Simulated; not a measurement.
All-electron atom: the francium ion Fr+ in [Rn].

Method: non-relativistic Kohn-Sham, BLYP, spin-polarised, spherical densities, point nucleus; relativity is left out, which matters for an element this heavy; computed with a radial shooting solver on a logarithmic mesh with Libxc functionals.

Energy parts (eV):
part                       energy
total                  -611724.47
kinetic                 611613.28
electron-nucleus      -1452535.05
Hartree                 240055.02
exchange-correlation    -10857.73

Orbitals (lengths in bohr, moments of r in powers of bohr; r(max) is where P^2 peaks; r(90%) holds 90 % of the orbital's charge):
orbital  occ.  eigenvalue (eV)   r(max)  r(90%)
1s          2        -89410.68  0.01154  0.0309
2s          2        -15298.88  0.06256   0.112
2p          6        -14769.68  0.04845  0.0992
3s          2        -3760.523   0.1698   0.266
3p          6        -3505.039   0.1593   0.258
3d         10        -3027.716   0.1245   0.232
4s          2        -899.8521   0.3734   0.562
4p          6        -784.7452   0.3708   0.569
4d         10        -571.0243   0.3596   0.583
4f         14        -277.7250   0.3104   0.607
5s          2        -181.8129   0.7877    1.19
5p          6        -139.9223   0.8187    1.26
5d         10         -68.7495   0.9035    1.50
6s          2         -27.3430    1.774    2.84
6p          6         -17.1137    1.996    3.35
6d          0          -4.6979    3.058    6.00

The highest occupied level is 6p at -17.114 eV. For comparison, the ionisation energy in NIST's Atomic Spectra Database is 22 eV (semi-empirical). In exact Kohn-Sham theory the highest level is minus the ionisation energy, but local and semilocal functionals leave it too shallow, through self-interaction and a potential that decays too fast; potentials with the right tail come closer. The electron density at the nucleus is 4.744e+05 e/bohr^3. The density falls to 0.001 e/bohr^3 at r = 4.30 bohr. Summed over all electrons, <r^2> = 69.64 bohr^2, which gives a Langevin (diamagnetic) susceptibility term of -55.2 x 10^-6 cm^3/mol.

Run time: the run behind this needed 0.3 s of wall time on one thread (processor not recorded).
